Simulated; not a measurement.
Species: Bh. Configuration: [Rn] 5f14 6d5 7s2 (the NIST ground configuration). All-electron calculation, non-relativistic Kohn-Sham, exchange-only PBE, spin-polarised, spherical densities, point nucleus; open shells are filled with parallel spins first (spin-orbit coupling, left out, can overturn this in heavy ions); relativity is left out, which matters for an element this heavy. Program: a radial shooting solver on a logarithmic mesh with Libxc functionals.

Normalised radial functions P(r) = r R(r), r in bohr:

```
   r/bohr * 7s up (the largest magnitude, 0.598, reaches the edge; | marks zero)
   0.0024                             |*
 0.003332                             |*
 0.004625                             | *
 0.006421                             | *
 0.008913                             | *
  0.01237                             |*
  0.01718                             *
  0.02384                            *|
   0.0331                          *  |
  0.04558                          *  |
  0.06328                             *
  0.08784                             |  *
   0.1219                             |   *
   0.1693                            *|
    0.235                       *     |
   0.3262                            *|
   0.4528                             |       *
   0.6286                             |  *
   0.8657                   *         |
    1.202                  *          |
    1.668                             |   *
    2.316                             |                     *
    3.215                             |                          *
    4.463                             |                   *
    6.195                             |         *
      8.6                             |  *
    11.94                             *
```

7s up: eigenvalue -4.457 eV, 6 radial nodes at r = 0.0178, 0.0654, 0.158, 0.332, 0.679, 1.56 bohr, <r> = 3.66 bohr, 90 % of the charge inside 5.43 bohr.

Time and hardware: the run behind this needed 0.52 s of wall time on one thread (processor not recorded).
